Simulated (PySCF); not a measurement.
Isomers of [C6H9F3P]+ (charge +1), one GFN2-xTB conformer each. Single-point energies are computed at PBE0/pcSseg-1 (PySCF, gas phase, no added dispersion term), electronic only.

```tsv
SMILES	GFN2-xTB relative energy (kJ/mol)
CC(C)[P@H+]1C=C1C(F)(F)F	237.7
C=C[P@@H+](CC)C(F)=C(F)F	166.9
CC1=C(C(F)(F)F)CC[PH2+]1	0.0
```

Conformers: `[CH3:1][CH:2]([CH3:3])[P@H+:4]1[CH:5]=[C:6]1[C:7]([F:8])([F:9])[F:10]` (charge +1) with C1–C2–P4–C5 -138°; `[CH2:1]=[CH:2][P@@H+:3]([CH2:4][CH3:5])[C:6]([F:7])=[C:8]([F:9])[F:10]` (charge +1) with C1–C2–P3–C4 129°, C2–P3–C4–C5 -64°, C2–P3–C6–F7 -104°.

Task: What does PBE0/pcSseg-1 give for the same structures?

Result: 
```tsv
SMILES	PBE0/pcSseg-1 E (Eh)	PBE0/pcSseg-1 (kJ/mol)	GFN2-xTB (kJ/mol)	point group
CC1=C(C(F)(F)F)CC[PH2+]1	-873.91854	0.0	0.0	near Cs
CC(C)[P@H+]1C=C1C(F)(F)F	-873.85051	178.6	237.7	C1
C=C[P@@H+](CC)C(F)=C(F)F	-873.84965	180.9	166.9	C1
```

Both levels put the same isomer lowest; measured from each level's own lowest isomer, the values differ by up to 59.1 kJ/mol (CC(C)[P@H+]1C=C1C(F)(F)F: 237.7 against 178.6). Neighbours under 21 kJ/mol apart (CC(C)[P@H+]1C=C1C(F)(F)F and C=C[P@@H+](CC)C(F)=C(F)F) can change places with a better method, another conformer or zero-point energy.

Task: Which frontier levels and rotational constants go with these structures?

Result: 
```tsv
SMILES	HOMO (eV, PBE0/pcSseg-1)	LUMO (eV)	A, B, C (MHz)
CC1=C(C(F)(F)F)CC[PH2+]1	-12.75	-5.93	1871, 831.1, 651.4
CC(C)[P@H+]1C=C1C(F)(F)F	-14.08	-6.52	1798, 722.5, 670.6
C=C[P@@H+](CC)C(F)=C(F)F	-12.23	-5.86	1572, 754.4, 573.9
```

Run times: 3 timed runs behind this (PBE0/pcSseg-1 NMR shielding; inputs of 19 atoms) took 43 s to 2.1 min of wall time each, on one thread of Arm Neoverse V1 or Intel Xeon Platinum 8488C (where recorded). Some hosts were shared with other jobs, which can slow a run.
